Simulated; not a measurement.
Isoelectronic series with 10 electrons, each ion in its NIST ground configuration. All-electron calculation, Dirac Kohn-Sham, LDA (Slater exchange, Perdew-Wang correlation), spin-unpolarised, spherical densities, finite nucleus; Fermi nuclear charge, rms radius of each element as measured or else 0.836 A^(1/3) + 0.57 fm. Program: a radial shooting solver on a logarithmic mesh with Libxc functionals. Total energies (hartree) and orbital eigenvalues (hartree) (* marks an orbital that is empty in some or all of the ions):

ion    configuration  E (hartree)     3p3/2*     3p1/2*     3s1/2*      2p3/2      2p1/2
Pa81+           [Ne]  -17700.0307  -392.3494  -431.0686  -438.4134  -900.2607  -1037.922
Cm86+           [Ne]  -20080.9694  -442.9804  -493.7230  -501.7162  -1013.347  -1193.136
Md91+           [Ne]  -22698.9680  -497.0241  -563.0871  -571.6997  -1133.639  -1367.039
Sg96+           [Ne]  -25587.4018  -554.5636  -640.1839  -649.2973  -1261.255  -1563.078

Cost: 4 timed runs behind this took 0.03 s of wall time each, on one thread (processor not recorded).
